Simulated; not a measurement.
Species: the radium ion Ra3+. Configuration: [Xe] 4f14 5d10 6s1.5 6p5.5 (fractional occupations, a model configuration).

All-electron calculation, Dirac Kohn-Sham, BP86, spin-unpolarised, spherical densities, finite nucleus; open shells fill j = l - 1/2 first; Fermi nuclear charge, rms radius 5.7211 fm. Program: a radial shooting solver on a logarithmic mesh with Libxc functionals.

Energy parts (eV):
| part | energy |
|---|---|
| total | -681351.34 |
| kinetic | 815268.02 |
| electron-nucleus | -1739556.62 |
| Hartree | 255002.98 |
| exchange-correlation | -12065.71 |

Orbitals (lengths in bohr, moments of r in powers of bohr; r(max) is where P^2 peaks):
| orbital | occ. | eigenvalue (eV) | <r^2> | <r> | r(max) |
|---|---|---|---|---|---|
| 1s1/2 | 2 | -103936.9 | 0.0002964 | 0.01457 | 0.008784 |
| 2s1/2 | 2 | -19103.78 | 0.004399 | 0.06046 | 0.05190 |
| 2p1/2 | 2 | -18409.88 | 0.003055 | 0.04920 | 0.03743 |
| 2p3/2 | 4 | -15333.89 | 0.004226 | 0.05889 | 0.04585 |
| 3s1/2 | 2 | -4757.160 | 0.02844 | 0.1572 | 0.1462 |
| 3p1/2 | 2 | -4438.768 | 0.02565 | 0.1480 | 0.1356 |
| 3p3/2 | 4 | -3738.649 | 0.03184 | 0.1655 | 0.1525 |
| 3d3/2 | 4 | -3220.550 | 0.02404 | 0.1431 | 0.1177 |
| 3d5/2 | 6 | -3075.362 | 0.02570 | 0.1484 | 0.1222 |
| 4s1/2 | 2 | -1185.954 | 0.1335 | 0.3438 | 0.3265 |
| 4p1/2 | 2 | -1043.909 | 0.1340 | 0.3429 | 0.3229 |
| 4p3/2 | 4 | -865.6825 | 0.1628 | 0.3785 | 0.3561 |
| 4d3/2 | 4 | -635.5858 | 0.1647 | 0.3778 | 0.3450 |
| 4d5/2 | 6 | -602.4759 | 0.1741 | 0.3888 | 0.3547 |
| 4f5/2 | 6 | -301.3859 | 0.1748 | 0.3850 | 0.3059 |
| 4f7/2 | 8 | -293.1527 | 0.1798 | 0.3906 | 0.3102 |
| 5s1/2 | 2 | -266.4276 | 0.5997 | 0.7322 | 0.6898 |
| 5p1/2 | 2 | -213.4950 | 0.6621 | 0.7676 | 0.7139 |
| 5p3/2 | 4 | -174.3331 | 0.8087 | 0.8486 | 0.7864 |
| 5d3/2 | 4 | -97.2240 | 1.085 | 0.9761 | 0.8671 |
| 5d5/2 | 6 | -91.6388 | 1.153 | 1.007 | 0.8922 |
| 5f5/2 | 0 | -19.1051 | 4.138 | 1.843 | 1.338 |
| 5f7/2 | 0 | -18.7061 | 4.316 | 1.883 | 1.368 |
| 6s1/2 | 1.5 | -58.6171 | 3.021 | 1.646 | 1.509 |
| 6p1/2 | 2 | -44.0570 | 3.800 | 1.843 | 1.663 |
| 6p3/2 | 3.5 | -37.7540 | 4.684 | 2.048 | 1.851 |
| 6d3/2 | 0 | -20.6051 | 8.549 | 2.756 | 2.429 |
| 6d5/2 | 0 | -19.9820 | 9.017 | 2.831 | 2.500 |
| 7s1/2 | 0 | -19.5882 | 14.05 | 3.554 | 3.326 |
| 7p1/2 | 0 | -15.5411 | 18.79 | 4.107 | 3.822 |

The highest occupied level is 6p3/2 at -37.754 eV. The electron density at the nucleus is 4.436e+06 e/bohr^3.

Run time: the calculation behind this took 0.18 s (wall time) on one thread (processor not recorded).
